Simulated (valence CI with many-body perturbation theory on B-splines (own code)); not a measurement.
## Which ion has this spectrum?

A relativistic CI+MBPT calculation for an atom or ion with 23 electrons gives these levels (eV):

```tsv
J	Parity	E	g
5/2	even	0.00	1.23
5/2	even	129.89	1.31
7/2	even	143.05	1.16
11/2	even	143.79	1.08
3/2	even	146.03	1.11
9/2	even	151.52	1.12
5/2	even	156.85	1.12
7/2	even	161.78	1.06
1/2	even	163.18	1.72
3/2	even	185.34	0.80
5/2	even	271.51	1.33
11/2	even	281.87	1.09
7/2	even	282.28	1.20
9/2	even	284.59	1.14
```

The energies are calculated, and their last digits are not significant.

Problem. Which is it?
A. Ra65+
B. Rn63+
C. At62+
D. Po61+

Solution. B. Rn63+, ground level (3d3/2^4 3d5/2) J=5/2.

The run behind this needed 44 s on one thread of Intel Xeon at 2.3 GHz. The host was shared with other jobs, which can slow a run.
